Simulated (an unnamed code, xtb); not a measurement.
PBE against CCSD(T) for [BH(OH)]+, multiplicity 1. Each level is taken at its own relaxed geometries (xtb for GFN1-xTB; the unnamed code for the rest; where no basis is named, def2-TZVP; correlated levels with the program's default frozen cores; DFT functionals carry a dispersion term only where D3 is named; B3LYP without a tag has the VWN-RPA local term).

The structure compared is the lowest at CCSD(T) among those that both levels reach and that pass the checks made (modes over 15 cm⁻¹, clear bonding, no singlet with degenerate open orbitals and, where defined, T1 under 0.022 for singlets or 0.03 for open shells and <S²> within 0.1 of the pure value). Its geometry at CCSD(T):

```xyz
4

B      0.5569     0.0000    -0.0369
H      1.7287     0.0000    -0.1152
O     -0.6592     0.0000     0.0446
H     -1.6265     0.0000     0.1074
```
Charge +1, spin multiplicity 1.

| quantity | GFN1-xTB | BLYP/6-31G* | B3LYP/6-31G* | HF/STO-3G | PBE | r2SCAN0 | MP2 | CCSD(T) | PBE − CCSD(T) |
|---|---|---|---|---|---|---|---|---|---|
| mean B–H bond (Å) | 1.149 | 1.181 | 1.174 | 1.168 | 1.181 | 1.169 | 1.171 | 1.174 | +0.006 |
| mean O–B bond (Å) | 1.210 | 1.229 | 1.221 | 1.197 | 1.222 | 1.209 | 1.219 | 1.219 | +0.003 |
| mean O–H bond (Å) | 0.966 | 0.981 | 0.973 | 0.979 | 0.976 | 0.962 | 0.971 | 0.969 | +0.007 |
| highest mode (cm⁻¹) | 3513 | 3678 | 3786 | 4282 | 3699 | 3869 | 3773 | 3797 | -98 |
| harmonic zero-point energy (kcal/mol) | 14.66 | 14.55 | 15.05 | 17.67 | 14.36 | 15.05 | 14.92 | 14.82 | -0.46 |

The ab initio and DFT runs are restricted. Only some starts were tried; other isomers or loose complexes may lie lower. Modes are matched by rank, not by symmetry. 

CCSD(T) is a level with limits of its own, so these are differences from it and not errors. Differences are taken before rounding.
Bonds are judged by distance (1.2 times the sum of covalent radii, 1.32 for bridging hydrogen, 1.5 where pieces are held stiffly; atoms across a flat four-ring of two O, N, S or halogen bridges, and doubly bridged s-block atoms, are not joined).
